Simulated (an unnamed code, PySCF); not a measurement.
H6GeOSeSi, singlet, geometry from GFN2-xTB. Base run: CASSCF(4,4)/STO-3G run with PySCF.

Here is a job for PySCF.
```python
from pyscf import gto, scf, mcscf
import numpy

mol = gto.M(
    atom='''
Se    0.040881   -0.370794    1.087188
Ge   -0.693248    1.439416   -0.162964
H    -1.394130    2.361927    0.791125
H     0.427518    2.194523   -0.819283
H    -1.680840    1.064232   -1.238066
O     1.129205   -1.183857   -0.145291
Si    0.854373   -1.718524   -1.657259
H    -0.228485   -2.703999   -1.684030
H     2.184586   -2.253518   -1.910005
H     0.490465   -0.587278   -2.525322
''',
    basis='sto-3g',
    charge=0,
    spin=0,
    verbose=4,
)

mf = scf.RHF(mol)
mf.kernel()
mc = mcscf.CASSCF(mf, 4, 4)
mc.fix_spin_(ss=0.0)
mc.kernel()
occ = numpy.linalg.eigvalsh(mc.fcisolver.make_rdm1(mc.ci, mc.ncas, mc.nelecas))[::-1]
ss = mc.fcisolver.spin_square(mc.ci, mc.ncas, mc.nelecas)[0]
print('natural occupations', occ.round(4), ' <S^2>', round(ss, 4))
```

Programs used: unnamed code, PySCF; a row that names a program was run with it.

Variants of this job, named by their change:

```json
[
 {"change": "base", "ΔE vs base (kcal/mol)": "0.000", "natural occupations": "1.98 1.95 0.05 0.02", "<S^2> of the state": "0.00", "outcome": "converged"},
 {"change": "start = MP2 natural orbitals", "ΔE vs base (kcal/mol)": "0.000", "natural occupations": "1.98 1.95 0.05 0.02", "<S^2> of the state": "0.00", "outcome": "converged"},
 {"change": "code = unnamed", "ΔE vs base (kcal/mol)": "0.013", "natural occupations": "-", "<S^2> of the state": "-", "outcome": "converged"},
 {"change": "orbitals = fixed (CASCI)", "ΔE vs base (kcal/mol)": "___", "natural occupations": "2.00 1.99 0.01 0.00", "<S^2> of the state": "0.00", "outcome": "converged"},
 {"change": "active space = 4 electrons, 5 orbitals", "ΔE vs base (kcal/mol)": "-0.494", "natural occupations": "1.98 1.94 0.06 0.02 0.00", "<S^2> of the state": "0.00", "outcome": "converged"},
 {"change": "active space = 4 electrons, 6 orbitals", "ΔE vs base (kcal/mol)": "-0.544", "natural occupations": "1.98 1.94 0.06 0.02 0.00 0.00", "<S^2> of the state": "0.00", "outcome": "converged"},
 {"change": "fix_spin_ = off", "ΔE vs base (kcal/mol)": "0.000", "natural occupations": "1.98 1.95 0.05 0.02", "<S^2> of the state": "0.00", "outcome": "converged"},
 {"change": "solver = newton", "ΔE vs base (kcal/mol)": "___", "natural occupations": "___", "<S^2> of the state": "0.00", "outcome": "converged"},
 {"change": "active space = 8 electrons, 7 orbitals", "ΔE vs base (kcal/mol)": "-", "natural occupations": "-", "<S^2> of the state": "-", "outcome": "not converged"},
 {"change": "conv_tol = 1e-5", "ΔE vs base (kcal/mol)": "0.000", "natural occupations": "1.98 1.95 0.05 0.02", "<S^2> of the state": "0.00", "outcome": "converged"},
 {"change": "orbitals = fixed (CASCI); correction = SC-NEVPT2", "ΔE vs base (kcal/mol)": "___", "natural occupations": "2.00 1.99 0.01 0.00", "<S^2> of the state": "0.00", "outcome": "converged"}
]
```

Task: Complete the blanks.

Result: 
- orbitals = fixed (CASCI), ΔE vs base (kcal/mol): 27.70
- solver = newton, ΔE vs base (kcal/mol): 7.83
- solver = newton, natural occupations: 1.98 1.94 0.06 0.02
- orbitals = fixed (CASCI); correction = SC-NEVPT2, ΔE vs base (kcal/mol): -55.74

Active orbitals are taken around the Fermi level unless the row says otherwise; CASSCF can end in different local minima, and two programs can end on different orbitals. State-averaged rows give the lowest state.
